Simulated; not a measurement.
The gradient vanishes at this geometry of C3H10Ge (drawn as C[CH](C)[GeH3]).

```xyz
14

C     -0.6213     0.9061    -1.0698
C     -0.4576    -0.0435     0.1097
C     -0.2218    -1.4767    -0.3488
Ge     0.9890     0.5604     1.3042
H     -1.4461     0.5854    -1.7154
H      0.2820     0.9313    -1.6873
H     -0.8314     1.9294    -0.7488
H     -1.3702    -0.0131     0.7159
H     -0.1435    -2.1707     0.4918
H     -1.0431    -1.8206    -0.9870
H      0.6993    -1.5596    -0.9340
H      0.7206     1.9929     1.8051
H      2.3289     0.5519     0.5406
H      1.1153    -0.3732     2.5238
```
Charge 0, spin multiplicity 1.

Problem. A frequency calculation with PBE0/def2-TZVP, restricted follows. What does it show?

Solution. Minimum. Modes (cm⁻¹): 113, 210, 221, 233, 268, 353, 512, 557, 612, 827, 882, 882, 908, 927, 984, 1030, 1126, 1187, 1253, 1332, 1395, 1414, 1478, 1487, 1496, 1498, 2131, 2137, 2140, 3028, 3030, 3043, 3092, 3095, 3113, 3115. The multiplicity was held at 1, as befits a saturated closed-shell molecule.
